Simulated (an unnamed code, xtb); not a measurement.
Species: PbBr, net charge 1, singlet state. SMILES: [Br][Pb+]

Atoms: Pb1, Br2. Bonds: Pb1-Br2.

Optimised bond lengths (Å) and angles (degrees) at several levels: GFN-FF with xtb; SVWN5/def2-TZVP with the unnamed code; PBE/def2-TZVP with the unnamed code.

| coordinate | GFN-FF | SVWN5/def2-TZVP | PBE/def2-TZVP |
|---|---|---|---|
| Pb1-Br2 | 2.633 | [?] | 2.512 |

**Question.** What belongs in the gaps?

**Answer.** 
- Pb1-Br2, SVWN5/def2-TZVP: 2.472
